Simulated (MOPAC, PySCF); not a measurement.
[Y(CH3)3], neutral singlet in the gas phase. 

Cartesian coordinates (Å):
```xyz
13

Y     -0.3745    -0.3803    -0.7751
C      1.6495     0.7114    -1.1735
H      2.2703     0.2767    -1.9919
H      2.2700     0.6553    -0.2483
H      1.5140     1.7936    -1.4027
C      0.0772    -1.9539     0.8884
H     -0.6038    -2.8372     0.9029
H     -0.0315    -1.4603     1.8827
H      1.1199    -2.3437     0.8365
C     -1.7557     1.2127     0.2259
H     -2.3912     1.7988    -0.4790
H     -1.1120     1.9543     0.7549
H     -2.4340     0.7731     0.9930
```
Charge 0, multiplicity 1.

All levels are single points at this geometry (PBE-D3(BJ)/def2-SVP); Pople sets use spherical d functions. Orbital energies aren't observables, and empty levels follow the basis.

TPSSh-D3(BJ)/def2-TZVP in PySCF gives gap (eV) = 3.69.

Problem. Estimate the gap (eV) from each of these levels: B3LYP-D3(BJ)/def2-TZVP in PySCF; PBE-D3(BJ)/def2-TZVP in PySCF; B3LYP/6-311+G** (LANL2DZ on Y) in PySCF; B3LYP/LANL2DZ in PySCF; PM7 in MOPAC.

Solution. 
| level | gap (eV) |
|---|---|
| B3LYP-D3(BJ)/def2-TZVP in PySCF | 4.05 |
| PBE-D3(BJ)/def2-TZVP in PySCF | 2.77 |
| B3LYP/6-311+G** (LANL2DZ on Y) in PySCF | 4.12 |
| B3LYP/LANL2DZ in PySCF | 3.99 |
| PM7 in MOPAC | 10.86 |
